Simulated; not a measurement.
Charge is removed step by step from the 6p (averaged over the sub-levels emptied) level of the neptunium ion Np+, starting from [Rn] 5f4 6d1 7s1. Level of theory: Dirac Kohn-Sham, LDA (Slater exchange, Perdew-Wang correlation), spin-unpolarised, spherical densities, point nucleus; open shells are shared between the two j in proportion to 2j + 1 (a radial shooting solver on a logarithmic mesh with Libxc functionals). At the starting occupation the eigenvalue is -31.205 eV. Estimate the energy to remove one whole electron from this level, the eigenvalue at the end, and how far E(n) bends from a straight line.

Answer. Delta-SCF 36.309 eV; final eigenvalue -41.596 eV; the deviation from the straight line is -1.300 eV at 0.5 electron removed, the largest on the grid computed. Slater's transition state (half an electron removed) gives 36.264 eV. Integrating minus the eigenvalue over the occupation (Janak's theorem) gives 36.309 eV. The mean slope of the eigenvalue, de/dn, is 10.4 eV per electron.

Timing: 9 timed runs behind this took 0.27 to 0.35 s of wall time each (median 0.3 s), on one thread (processor not recorded).
